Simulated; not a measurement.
An input meant for mer-[Fe(H2O)3(CN)3]- (C3H6FeN3O3⁻) (charge -1, singlet).

```yaml
crystal:
  periodic: [false, false, false]
  atoms:
    - {symbol: Fe, position_ang: [-0.051812, -0.004711, -0.100796]}
    - {symbol: O, position_ang: [-0.006560, -0.001471, 1.977920]}
    - {symbol: H, position_ang: [-0.326583, -0.903147, 2.118263]}
    - {symbol: H, position_ang: [-0.762462, 0.579856, 2.127840]}
    - {symbol: O, position_ang: [-0.080954, 0.033907, -2.172494]}
    - {symbol: H, position_ang: [-0.144722, 0.992651, -2.276808]}
    - {symbol: H, position_ang: [-0.983264, -0.292913, -2.285265]}
    - {symbol: O, position_ang: [2.056617, -0.039555, -0.091145]}
    - {symbol: H, position_ang: [2.201502, -0.940552, 0.229100]}
    - {symbol: H, position_ang: [2.290389, 0.567243, 0.618961]}
    - {symbol: C, position_ang: [-1.961825, -0.023500, -0.092558]}
    - {symbol: N, position_ang: [-3.131825, -0.041187, -0.115110]}
    - {symbol: C, position_ang: [0.058236, 1.954598, -0.129607]}
    - {symbol: N, position_ang: [0.235522, 3.109437, -0.193755]}
    - {symbol: C, position_ang: [0.134133, -1.953995, 0.046436]}
    - {symbol: N, position_ang: [0.473608, -3.036650, 0.338997]}
basis:
  gaussian: {orbitals: def2-TZVP}
total_charge: -1
magnetization: {spin_polarized: true, initial_magnetization: 1}
hamiltonian: {xc: {name: r2SCAN50}}
scf: {omitted_lower_state_checks: [starts]}
output: {forces: true}
```

```sh
$ dft run in.yaml --threads 4 --pin off --events-out ev --progress --plain --max-ram 8704MiB
```

Output, abridged:

```
Error: a molecule whose nuclei and cores have a total charge of 95 cannot have a net charge of -1 together with 1 unpaired electrons
```

(1) Something in this input is off. What?

Results:

(1) The number of unpaired electrons doesn't fit the electron count. The input was rejected before any iteration.

The calculation behind this (16 atoms in its input) lasted 0.05 s of wall time on 4 threads of Intel Xeon 6975P-C. The host was shared, so the time is rough. The program was a development build.
